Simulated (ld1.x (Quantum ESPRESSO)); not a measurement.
**Building the PAW potential for Ag (PBE, scalar-relativistic).**

* Element: Ag
* Generator: ld1.x (Quantum ESPRESSO) 7.5
* Type: PAW
* Functional: PBE
* Relativity: scalar-relativistic
* Frozen core: [Kr]
* Valence charge: 11
* Reference configuration: 4d9 5s2 5p0
* Partial waves: 5s (bound): rcut 1.65, rcutus 2.20 bohr; 5s channel at 0.3 Ry: rcut 1.65, rcutus 2.20 bohr; 5p (bound, empty): rcut 2.25, rcutus 3.00 bohr; 5p channel at 0.35 Ry: rcut 2.25, rcutus 3.00 bohr; 4d (bound): rcut 1.65, rcutus 1.80 bohr; 4d channel at 4.15 Ry: rcut 1.65, rcutus 1.80 bohr
* Local potential: all-electron potential smoothed inside 1.45 bohr (lloc = -1)
* Core correction: Bessel-smoothed model core, default radius (core density twice the valence density)
* Augmentation charge: BESSEL, radius 1.30 bohr

All-electron outer shells of the reference configuration (PBE, scalar-relativistic, ld1.x):

| shell | level (eV) | outermost node (bohr) | outermost maximum (bohr) |
| --- | --- | --- | --- |
| 4s | -99.20 | 0.44 | 0.82 |
| 4p | -62.55 | 0.44 | 0.87 |
| 4d | -10.71 | 0.43 | 1.03 |
| 5s | -5.55 | 1.10 | 2.40 |
| 5p | -1.23 | 1.24 | 3.40 |

Q: Does the generator finish with these settings?

A: Yes, a potential is produced and its reference levels are reproduced.

Q: Estimate the cutoffs (Ry, on a coarse ladder) from which the occupation-weighted sum of valence levels, in a spherical-Bessel basis at the reference potential, stays within 10 and 1 mRy of its value at 400 Ry.

A: 35 Ry and 55 Ry.

Q: Does the potential have ghost states?

A: Ghost states, extra bound levels that the all-electron valence spectrum of the same l lacks: s at -120.6 eV, p at -13.2 eV. A true bound ghost makes a file unfit for plane-wave use.

Q: Is the overlap operator S = 1 + Σ q|β⟩⟨β| positive definite (Bessel basis up to 400 Ry)?

A: Yes: its lowest eigenvalue is 0.36 (s channel).

Q: Which valence shell sets the plane-wave cutoff?

A: 4d: its level needs 35 Ry to come within 1 mRy, against 10 Ry for 5s.

Q: Tests: 4d10 5s1 5p0; 4d10 5s0 5p0; 4d9 5s0 5p0; 4d9 5s1 5p1; 4d10 5s0 5p1; 4d8 5s0 5p0; 4d7 5s0 5p0. Which has the largest error in its energy relative to the reference configuration, and how large is it?

A: 4d7 5s0 5p0, with -621 meV (all-electron minus pseudo) on +113.70 eV.

Timing: the run behind this took 1.6 s of wall time on one thread (processor not recorded).
